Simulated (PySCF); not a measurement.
## Polarisability and C₆ of Fr (francium, neutral)

[Rn] 7s1, 2S determinant. Computed with PySCF 2.14 in aug-cc-pVTZ-X2C (10s9p7d4f, 100 functions), with the spin-free X2C one-electron Hamiltonian (Gaussian nucleus). Coupled (time-dependent) response in atomic units; α is the mean over directions.

```tsv
method	mean α (bohr³)	C₆ (like pair)	S(−4)
PBE0	397.5	7116	129200
```

S(−4) is the Cauchy moment in α(ω) = α(0) + S(−4) ω² + …

Reference α: 317.8 ± 2.4 bohr³ (recommended; Schwerdtfeger and Nagle, table of static dipole polarizabilities (2023 update)).

α(iu) at PBE0:

```tsv
u (hartree)	α(iu) (bohr³)
0	397.5
0.0500	223.6
0.100	105.3
0.200	43.98
0.300	28.11
0.500	16.66
0.750	10.58
1.00	7.350
1.50	4.165
2.00	2.710
3.00	1.434
5.00	0.6033
```

A single London oscillator, α(iu) = α/(1 + u²/ω²), gives C₆ = (3/4) ω α². Matching the computed C₆ needs ω = 4 × 7116 / (3 × 397.5²) = 0.0600 hartree.

Spin-orbit coupling, which splits the p, d and f shells strongly at this Z, is absent.
